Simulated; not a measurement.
Ta₂C₂, relaxed as a singlet with RKS PBE-D4/def2-TZVP, starting from the GFN2-xTB geometry. Force threshold 0.02 eV/Å.

In the def2 sets Ta takes a core potential; there is no spin–orbit coupling. The restricted singlet is unstable towards broken spin symmetry at other levels; at PBE-D4/def2-TZVP this wasn't settled. Another isomer (triplet) lies 3.31 eV lower at PBE0-D4/def2-TZVP; other spin states weren't run for this one.

Start:

Cartesian coordinates in Å:
```
Ta -1.8442 1.4304 1.3365
Ta 1.8946 -1.4913 -1.1926
C -0.4507 0.3650 0.2182
C 0.4003 -0.3041 -0.3621
```

Q: Estimate the energy that the relaxation releases and the steps that it takes.

A: 1.74 eV, in 5 steps; 21 s on 4 threads of Arm Neoverse V2 on a shared host. No frequencies were taken in this run, so the end may be a saddle point.

Q: Does the start keep its bonding?

A: By distances, no bond broke or formed. The bond that changes most is Ta2–C4, from 2.08 to 1.81 Å (atoms count from 1).

Q: Predict the relaxed structure.

A: 
| atom | x (Å) | y (Å) | z (Å) |
| --- | --- | --- | --- |
| Ta1 | -1.735 | 1.356 | 1.179 |
| Ta2 | 1.738 | -1.359 | -1.172 |
| C3 | -0.477 | 0.373 | 0.318 |
| C4 | 0.474 | -0.370 | -0.326 |
Bond lengths (bridged metal pairs left out): 2 × C–Ta 1.81 Å; 1 × C–C 1.37 Å.
